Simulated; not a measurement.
Be, 4 electrons, occupied as [He] 2s1.5 3s0.5 (fractional occupations, a model configuration).

Calculated with a radial shooting solver on a logarithmic mesh with Libxc functionals: Dirac Kohn-Sham, PBE, spin-unpolarised, spherical densities, finite nucleus; Fermi nuclear charge, rms radius 2.519 fm.

Energy parts (Ry):
total: -29.04362
kinetic: 28.92532
electron-nucleus: -66.15869
Hartree: 13.46367
exchange-correlation: -5.27391

Orbitals (lengths in bohr, moments of r in powers of bohr; <r^-3> diverges for s and p1/2):
orbital  occ.  eigenvalue (Ry)   <1/r>     <r>  <r^-3>   <r^2>
1s1/2       2         -8.07120   3.664  0.4205       -  0.2412
2s1/2     1.5         -0.57455  0.5794   2.447       -   7.134
2p1/2       0         -0.29564  0.4753   2.780       -   9.741
2p3/2       0         -0.29556  0.4752   2.781  0.3701   9.745
3s1/2     0.5         -0.07909  0.1437   9.017       -   91.89

The highest occupied level is 3s1/2 at -1.076 eV. The configuration is held as typed, so some empty levels lie below it. The density falls to 0.001 e/bohr^3 at r = 3.83 bohr.

The calculation behind this took 0.05 s of wall time on one thread (processor not recorded).
